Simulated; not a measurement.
Isolated molecules relaxed with PBE0-D4/def2-TZVP; ΔE leaves out vibrations. CCSD(T)/CBS adds triple-zeta CCSD(T) − MP2 to the extrapolated MP2 energy (def2 sets, frozen cores). For Se outer-core shells are correlated without core-valence functions, which leaves a few kJ/mol of doubt a bond. Scalar relativity is left out up to krypton. One conformer a species, not always the lowest.

Reaction (redistribution): `[SeH][SiH]1CO1` + `BBCC` → `CCB[SeH]` + `B[SiH]1CO1`

```tsv
species	HF/def2-TZVPP energy (Eh)
`[SeH][SiH]1CO1`	-2803.90019
`BBCC`	-129.76178
`CCB[SeH]`	-2504.40008
`B[SiH]1CO1`	-429.26179
```

Q: Work out ΔE.

A: ΔE = (-2504.40008) + (-429.26179) − (-2803.90019) − (-129.76178) = 0.00010 Eh = +0.3 kJ/mol. CCSD(T)/CBS gives -14.4 kJ/mol.

Largest T1 diagnostic among the species: 0.018.

From PBE to PBE0 (25 % exact exchange), in def2-TZVPP and without D4, ΔE moves by +6.4 kJ/mol. In def2-TZVPP, CCSD(T) changes the Hartree–Fock value by −19.7 kJ/mol (the triples alone add −4.4 kJ/mol) and MP2 changes it by −16.9 kJ/mol.

Wall-clock times of runs on species here (8 to 12 atoms): PBE0-D4/def2-TZVPP single point (4 runs), 2.1 to 2.9 s each; CCSD(T)/def2-TZVPP single point (4 runs), 56 s to 3.2 min each. They ran on 2 to 4 threads of various Arm Neoverse and Intel Xeon processors. The hosts were shared, so the times are rough. The program was a development build.
